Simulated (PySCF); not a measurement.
Screening by computed properties: pick the candidate that meets the target.

Each SMILES stands for a single optimised conformer of the isolated species, non-relativistic unless stated; the electronic structure was computed with PySCF and density fitting.

The conformers computed, where there is a choice (atom-mapped SMILES and torsion angles):
- `[CH3:1][CH2:2][SiH2:3][C@@H:4]([CH3:5])[F:6]`: C1–C2–Si3–C4 -178°, C2–Si3–C4–C5 -57°
- `[CH3:1][Si:2]([CH3:3])([CH3:4])[CH2:5][F:6]`: C1–Si2–C5–F6 -60°
- `[N:1]#[C:2][CH2:3][CH2:4]/[P:5]=[P:6]/[CH2:7][SiH3:8]`: C2–C3–C4–P5 -56°, C3–C4–P5–P6 -30°, P5–P6–C7–Si8 82°
- `[CH2:1]=[CH:2][c:3]1[cH:4][cH:5][n:6][cH:7][cH:8]1`: C1–C2–C3–C4 0°

Problem. Wanted: electronic spatial extent ⟨r²⟩ about the centre of nuclear charge between 980 bohr² and 1600 bohr² (wB97X-D/def2-SVPD) and smallest rotational constant above 1.3 GHz (GFN2-xTB), at GFN2-xTB geometries. Which candidate meets both?
A. `C[Si](C)(C)CF`
B. `[C@@H](F)(C)[SiH2]CC`
C. `N#CCC/P=P/C[SiH3]`
D. `C1C=C(CCC=1)C#N`

Solution. B. Computed values:
```
             species  electronic spatial extent ⟨r²⟩ about the centre of nuclear charge  smallest rotational constant
       C[Si](C)(C)CF                                                          874 bohr²                     1.817 GHz
     C1C=C(CCC=1)C#N                                                          959 bohr²                     1.200 GHz
[C@@H](F)(C)[SiH2]CC                                                          998 bohr²                     1.355 GHz
   N#CCC/P=P/C[SiH3]                                                         2134 bohr²                     0.532 GHz
```

Problem. Wanted: dipole moment above 3 D (wB97X-D/def2-SVPD) and HOMO energy above -8.7 eV (wB97X-D/def2-SVPD), at GFN2-xTB geometries. Which candidate meets both?
A. `N#CC1=CC=CCC1`
B. `CC[SiH2][C@@H](C)F`
C. `N#CCC/P=P/C[SiH3]`
D. `C=Cc1ccncc1`

Solution. A. Computed values:
```
           species  dipole moment  HOMO energy
CC[SiH2][C@@H](C)F         1.72 D     -9.85 eV
       C=Cc1ccncc1         2.53 D     -9.06 eV
 N#CCC/P=P/C[SiH3]         3.52 D     -8.76 eV
     N#CC1=CC=CCC1         4.86 D     -8.62 eV
```

Problem. Wanted: lowest triplet excitation (Tamm–Dancoff) between 2.3 eV and 3 eV (TDA wB97X-D/def2-SVPD) and lowest singlet excitation below 6 eV (TDDFT wB97X-D/def2-SVPD), at GFN2-xTB geometries. Which candidate meets both?
A. `CC[SiH2][C@@H](C)F`
B. `N#CCC/P=P/C[SiH3]`
C. `N#CC1=CC=CCC1`
D. `C=Cc1ccncc1`

Solution. C. Computed values:
| species | lowest triplet excitation (Tamm–Dancoff) | lowest singlet excitation |
| --- | --- | --- |
| N#CCC/P=P/C[SiH3] | 2.01 eV | 3.13 eV |
| N#CC1=CC=CCC1 | 2.59 eV | 4.41 eV |
| C=Cc1ccncc1 | 3.45 eV | 4.77 eV |
| CC[SiH2][C@@H](C)F | 7.45 eV | 7.81 eV |

Problem. Wanted: HOMO–LUMO gap above 8 eV (wB97X-D/def2-SVPD) and static isotropic polarisability above 87 au (wB97X-D/def2-SVPD), at GFN2-xTB geometries. Which candidate meets both?
A. `CC[SiH2][C@@H](C)F`
B. `N#CCC/P=P/C[SiH3]`
C. `C=Cc1ccncc1`
D. `N#CC1=CC=CCC1`

Solution. C. Computed values:
| species | HOMO–LUMO gap | static isotropic polarisability |
| --- | --- | --- |
| N#CCC/P=P/C[SiH3] | 7.78 eV | 129.8 au |
| N#CC1=CC=CCC1 | 8.32 eV | 85.8 au |
| C=Cc1ccncc1 | 9.13 eV | 89.0 au |
| CC[SiH2][C@@H](C)F | 12.02 eV | 76.9 au |

Time and hardware: 5 timed runs behind this (TDDFT wB97X-D/def2-SVPD; inputs of 15 to 17 atoms) needed 40 to 93 s of wall time each (median 68 s), on one thread of Arm Neoverse N1 or Arm Neoverse V1 (where recorded). Some hosts were shared with other jobs, which can slow a run.
